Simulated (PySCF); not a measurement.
How methods differ on the ionisation energy of Sg⁷²⁺

Sg⁷²⁺ [Ar] 3d10 4s2 4p4 (3P) → Sg⁷³⁺ [Ar] 3d10 4s2 4p3 (4S), as a difference of total energies. Calculation: PySCF 2.14, in an even-tempered Gaussian basis (17 s from 13 bohr⁻², ratio 2.5; 14 p from 17 bohr⁻², ratio 2.5; 7 d from 30 bohr⁻², ratio 2.5; 4 f from 81 bohr⁻², ratio 2.7; 4 g from 120 bohr⁻², ratio 2.7); scalar relativity by spin-free X2C-1e. Correlated levels: outer shells: [Ne] frozen; virtual orbitals above 40 to 60 times the deepest correlated orbital energy dropped. The calculations carry no spin-orbit coupling.

| method | ionisation energy (eV) |
| --- | --- |
| UHF | 5764.2 |
| LDA | 5768.6 |
| PBE | 5768.0 |
| PBE0 | 5767.5 |
| r2SCAN | 5766.9 |
| PW91 | 5768.8 |
| B3LYP | 5768.2 |
| MP2 (outer shells) | 5765.9 |
| SCS-MP2 (outer shells) | 5765.9 |

Spin-orbit coupling is strong in these open shells (close to jj coupling). The scalar numbers leave it out and a first-order estimate fails, so it can dominate the gap to the real levels.

Breit and QED terms and the two-electron picture change are absent.

For comparison: 5590 ± 70 eV (theoretical estimate listed by NIST; NIST Atomic Spectra Database, ionization energies).
